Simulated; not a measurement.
The numbers below are computed, except where a source is named.
Correlation energies from several functionals, in hartree. Species: K [Ar] 4s1; Re [Xe] 4f14 5d5 6s2. Level of theory: non-relativistic Kohn-Sham, PBE, spin-polarised, spherical densities, point nucleus (a radial shooting solver on a logarithmic mesh with Libxc functionals). Every spin shell is full or empty, so the densities are truly spherical. Functionals are evaluated on that one density, not self-consistently.

[
 {"functional": "PW92", "K": "-1.4889", "Re": "-7.6678"},
 {"functional": "VWN5", "K": "-1.4958", "Re": "-7.7000"},
 {"functional": "PZ", "K": "-1.4864", "Re": "-7.6677"},
 {"functional": "Wigner", "K": "-0.94762", "Re": "-3.9486"},
 {"functional": "PBEsol", "K": "-0.84921", "Re": "-5.0207"},
 {"functional": "LYP", "K": "-0.78142", "Re": "-3.9926"},
 {"functional": "P86", "K": "-0.83390", "Re": "-5.0398"},
 {"functional": "AM05", "K": "-1.3537", "Re": "-7.2157"},
 {"functional": "OP (B88)", "K": "-0.75287", "Re": "-3.8993"},
 {"functional": "revTPSS", "K": "-0.75114", "Re": "-4.5136"},
 {"functional": "SCAN", "K": "-0.72230", "Re": "-4.5381"}
]

Time and hardware: of two timed runs behind this, the shorter took 0.15 s of wall time and the longer 0.32 s, on one thread (processor not recorded).
